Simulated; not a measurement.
Species: Rn III. Configuration: [Xe] 4f14 5d9.75 6s2 6p4 7p0.25 (fractional occupations, a model configuration). Method: Dirac Kohn-Sham, Wu-Cohen GGA, spin-unpolarised, spherical densities, point nucleus; open shells fill j = l - 1/2 first; computed with a radial shooting solver on a logarithmic mesh with Libxc functionals.

Spin-orbit splittings of the eigenvalues, e(l+1/2) - e(l-1/2), with zeta = 2 splitting/(2l+1) and mean radii in bohr:

shell  occ.  splitting (eV)  zeta (eV)  <r> j=l-1/2  <r> j=l+1/2
2p        6            2752       1835      0.05102      0.06045
3p        6           622.4      414.9       0.1532       0.1703
3d       10           130.3      52.10       0.1475       0.1526
4p        6           156.5      104.3       0.3563       0.3916
4d       10           29.14      11.66       0.3924       0.4034
4f       14           7.043      2.012       0.4043       0.4101
5p        6           32.88      21.92       0.8103       0.8940
5d     9.75           4.483      1.793        1.051        1.085
6p        4           4.559      3.039        2.051        2.284
6d        0          0.3581     0.1432        3.375        3.478
7p     0.25               ?          ?        4.996        5.434

Estimate the 7p splitting.

Answer. 0.7904 eV (zeta = 0.5270 eV).

Cost: the run behind this needed 0.22 s of wall time on one thread (processor not recorded).
